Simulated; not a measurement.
# Abstraction of Cl: C3H7Cl + C2H5ClGa → C3H7 + C2H5Cl2Ga

Species: C3H7Cl (2-chloropropane) `CC(C)Cl`, singlet; C2H5ClGa `C[CH2][Ga][Cl]`, doublet; C3H7 `C[CH]C`, doublet; C2H5Cl2Ga `C[CH2][Ga]([Cl])[Cl]`, singlet. A radical takes Cl: the energy is the difference in strength between the C–Cl bond broken and the Ga–Cl bond made.

Shapes, held fixed at every level: PBE0-D4/def2-TZVP. Flexible molecules stand in one conformer, not always the lowest. Programs: an electronic-structure code. Electronic energies: no zero-point or thermal term.

```csv
level,kind,ΔE (kJ/mol),less CCSD(T)/def2-TZVPP,core time (sum over the molecules)
MP2/def2-SVP,perturbation theory,-83.6,-7.3,–
MP2/def2-TZVPP,perturbation theory,-71.7,+4.6,–
SPW92/def2-TZVPP,LDA,-47.9,+28.4,22 s
PBE-D4/def2-TZVPP,GGA,-61.7,+14.6,45 s
BHLYP-D4/def2-TZVPP,global hybrid,-87.0,-10.7,69 s
PBE0-D4/def2-TZVPP,global hybrid,-73.8,+2.5,63 s
r2SCAN0-D4/def2-TZVPP,global hybrid,-88.8,-12.5,1.7 min
CCSD(T)/def2-TZVPP,coupled cluster or CI,-76.3,0.0,83 min
```

The highest level, CCSD(T)/def2-TZVPP, gives ΔE = -76.3 kJ/mol; the levels span -88.8 to -47.9. The column of differences is taken from that level and isn't an error. No measured value is set beside it here. Open shells run unrestricted. Relativity is left out for Ga. Outer-core shells of Ga are correlated, in sets that cover them unevenly. Core time is wall time times threads, on shared x86 and Arm servers, and rough.

Timing: 31 timed runs behind this (inputs of 9 to 11 atoms) took 1.4 s to 8.9 min of wall time each (median 5.5 s), on 2 to 4 threads of Arm Neoverse V1 (where recorded). For example: PBE-D4/def2-TZVPP single point (4 runs), 2.8 to 4.4 s each; CCSD(T)/def2-TZVPP single point (4 runs), 5.1 to 8.9 min each. The times give a sense of scale, and aren't a controlled comparison. Some hosts were shared with other jobs. The program was a development build.
